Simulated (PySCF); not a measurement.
C2H6N, charge -1, singlet, at a GFN2-xTB geometry; DF-MP2/cc-pVDZ (PySCF 2.14.0).

Starting point, a job that works:

The PySCF input:
```python
from pyscf import gto, scf, mp

mol = gto.Mole()
mol.atom = '''
    C     0.068388   -0.343447    1.280013
    N    -0.020316    0.577285    0.030283
    C    -0.014644   -0.232449   -1.156616
    H     0.074469    0.429802    2.123582
    H    -1.001283   -0.749206    1.345617
    H     0.851123    1.116069    0.047208
    H     0.820505   -0.966737   -1.224493
    H     0.018715    0.396171   -2.064198
    H    -0.943784   -0.811711   -1.180078
'''
mol.basis = 'cc-pvdz'
mol.charge = -1
mol.spin = 0
mol.verbose = 4
mol.build()

mf = scf.RHF(mol)
mf = mf.density_fit(auxbasis='def2-universal-jkfit')
mf.kernel()

pt = mp.MP2(mf, frozen=3)
pt.kernel()
print('E(MP2) = %.10f' % pt.e_tot)
```

It converges to -134.01173 Eh.

Edit:
```diff
-pt = mp.MP2(mf, frozen=3)
+pt = mf.MP2(frozen=3)
 pt.kernel()
```

Problem. Predict the outcome of the edited job.

Solution. frozen was passed through mf.MP2(...) on a density-fitted mean field; this version of PySCF drops the argument there, so all electrons are correlated. The run ends without an error, but with the wrong result: -134.01914 Eh against -134.01173 Eh for the correct input (-4.65 kcal/mol). Signs: MP2 correlation energy -0.4828 Eh in place of -0.4754 Eh.

Edit:
```diff
-pt = mp.MP2(mf, frozen=3)
-pt.kernel()
+pt = mp.MP2(mf)
+pt.kernel(3)
 print('E(MP2) = %.10f' % pt.e_tot)
```

Problem. Predict the outcome of the edited job.

Solution. The core count was passed to kernel() in place of the constructor. The run ends without an error, but with the wrong result: -134.01914 Eh against -134.01173 Eh for the correct input (-4.65 kcal/mol). Signs: MP2 correlation energy -0.4828 Eh in place of -0.4754 Eh.

Edit:
```diff
-pt = mp.MP2(mf, frozen=3)
+pt = mp.MP2(mf)
 pt.kernel()
```

Problem. What happens when this is run?

Solution. frozen was left out, so core electrons are correlated in a valence basis. The run ends without an error, but with the wrong result: -134.01914 Eh against -134.01173 Eh for the correct input (-4.65 kcal/mol). Signs: MP2 correlation energy -0.4828 Eh in place of -0.4754 Eh.

Edit:
```diff
-pt = mp.MP2(mf, frozen=3)
+pt = mp.MP2(mf)
 pt.kernel()
+pt.frozen = 3
 print('E(MP2) = %.10f' % pt.e_tot)
```

Problem. Predict the outcome of the edited job.

Solution. frozen was set behind kernel(). The run ends without an error, but with the wrong result: -134.01914 Eh against -134.01173 Eh for the correct input (-4.65 kcal/mol). Signs: MP2 correlation energy -0.4828 Eh in place of -0.4754 Eh.
